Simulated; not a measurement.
Dispersion coefficients C6 (hartree bohr^6) between ground-configuration atoms and ions, from the Casimir-Polder integral (3/pi) of alpha_A(iw) alpha_B(iw). Calculated with a radial shooting solver on a logarithmic mesh with Libxc functionals: non-relativistic Kohn-Sham, LDA (Slater exchange, VWN5 correlation), spin-polarised, spherical densities, point nucleus; open shells are filled with parallel spins first (spin-orbit coupling, left out, can overturn this in heavy ions). Response by self-consistent Sternheimer equations with the Hartree and adiabatic LDA kernel. For heavy and open-shell atoms this level of theory can miss by tens of per cent.

C6      Xe+     Pr     Pt    As+   Tm3+     Yb     Cd     Si   No3+
Xe+   162.2
Pr    616.6   4227
Pt    271.2   1375  518.4
As+   127.5  524.6  221.3  101.8
Tm3+  58.98  182.7  90.36  44.43  24.92
Yb    493.7   3241   1078  418.4  148.0   2497
Cd    258.2   1328  498.4  211.9  84.32   1042  480.7
Si    217.2   1101  417.1  179.2  68.43  867.2  403.6  342.3
No3+  77.71  240.1  118.9  58.51  32.92  194.5  111.0  89.99  43.50

Static polarisabilities (bohr^3): Xe+ ([Kr] 4d10 5s2 5p5) 18.56, Pr ([Xe] 4f3 6s2) 235.0, Pt ([Xe] 4f14 5d9 6s1) 56.30, As+ ([Ar] 3d10 4s2 4p2) 16.72, Tm3+ ([Xe] 4f12) 4.753, Yb ([Xe] 4f14 6s2) 167.1, Cd ([Kr] 4d10 5s2) 52.78, Si ([Ne] 3s2 3p2) 41.81, No3+ ([Rn] 5f13) 6.230. The combination rule 2 Ca Cb / ((alpha_b/alpha_a) Ca + (alpha_a/alpha_b) Cb) gives 1088 for Yb-Pt, against 1078 from the integral.

Run times: 9 timed runs behind this took 1 to 4.6 s of wall time each (median 3 s), on one thread (processor not recorded).
